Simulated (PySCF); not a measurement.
These are B3LYP-D3(BJ)/def2-TZVP run with PySCF 2.14.0 values and carry that method's errors. Gas-phase values, no solvent. One relaxed conformer stands for a flexible species; it need not be the lowest. B3LYP has the VWN-RPA correlation part, as in Gaussian. 

Reference species (SMILES): `C(C)[SiH]=[SiH2]` (C–C–Si–Si torsion 20°) (neutral, multiplicity 1).

```json
{
  "LUMO": "-1.89 eV"
}
```

Changed species: `CC1[SiH2][SiH2]1`.

Question: Give the shifts of the LUMO.

Answer: the LUMO rises by 1.53 eV, to -0.36 eV.
